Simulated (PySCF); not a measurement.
Al(H)(Cl)2(MeCN) (C2H4AlCl2N), SMILES CC#N.[Cl][AlH][Cl] (of its parts, which are bonded in the computed structure), neutral, multiplicity 1.

Geometry: B3LYP-D3(BJ)/def2-SVP. The structure was generated by enumeration; whether it is a known compound was not checked.

These are PySCF with PBE/def2-TZVP values and carry that method's errors.

Gas-phase values at a fixed geometry.

The total energy is -1295.75519 hartree and the highest occupied level comes out as -6.61 eV. The lowest empty level comes out as -2.39 eV and the orbital gap comes out as 4.23 eV. The dipole moment is 9.26 D and the quadrupole, principal values (traceless, Buckingham form, about the centre of nuclear charge) comes out as -16.98, -10.98, 27.96 D·Å. The mean static polarisability is 82.3 bohr³ (12.19 Å³) and the polarisability, principal values is 67.1, 78.1, 101.5 bohr³.
